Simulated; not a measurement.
Consider the formal exchange of groups at a Ga–C bond: `C=C[CH2][GaH2]` + `BC` → `B[CH2][GaH2]` + propene.

Program: an electronic-structure code. Geometries: PBE0-D4/def2-TZVP. ΔE: electronic, gas phase. CBS: MP2 limit from def2 TZ/QZ plus the TZ coupled-cluster correction, frozen cores. This one scheme is used for every species. Functionals use def2-TZVPP. For Ga outer-core shells are correlated without core-valence functions, which leaves a few kJ/mol of doubt a bond. Scalar relativity is left out up to krypton. One conformer a species, not always the lowest.

| level | ΔE (kJ/mol) |
| --- | --- |
| CAM-B3LYP-D4 | -32.0 |
| PBE | -25.2 |

What does CCSD(T)/CBS give? (Estimate.)

The program gave: -24.9 kJ/mol. The listed levels differ from it by -7.1, -0.3 kJ/mol.

Largest T1 diagnostic among the species: 0.013.

In def2-TZVPP, CCSD(T) changes the Hartree–Fock value by +18.4 kJ/mol (the triples alone add +3.7 kJ/mol) and MP2 changes it by +24.1 kJ/mol. Leaving LDA and LC-ωPBE aside and taking each functional with its dispersion term where it has one, the values, not all of them listed here, spread over 13.1 kJ/mol, from BHLYP-D4 to r2SCAN-D4. LDA lies +13.4 kJ/mol from PBE without D4. The D4 term adds +4.3 kJ/mol with B3LYP and +2.2 kJ/mol with PBE0; it sums over pairs of atoms, weighted by their polarisabilities, and B3LYP, whose exchange is more repulsive, gets the larger term.

B3LYP here is the variant with VWN-RPA as its local correlation; programs differ in this.

CCSD(T)/CBS has its own doubt, a few kJ/mol and more with outer-core shells, so smaller differences from it don't rank the levels.

Wall times of runs on species here (7 to 11 atoms): PBE0-D4/def2-TZVPP single point (4 runs), 1.2 to 2.4 s each; LC-wPBE/def2-TZVPP single point (3 runs), 1.5 to 2.3 s each; B3LYP-D4/def2-TZVPP single point (4 runs), 1.4 to 3.7 s each; PBE0-D4/def2-TZVP vibrational analysis (4 runs), 38 s to 2.1 min each. They ran on 2 to 4 threads of Arm Neoverse V2 (where recorded). Some hosts were shared with other jobs. The program was a development build.
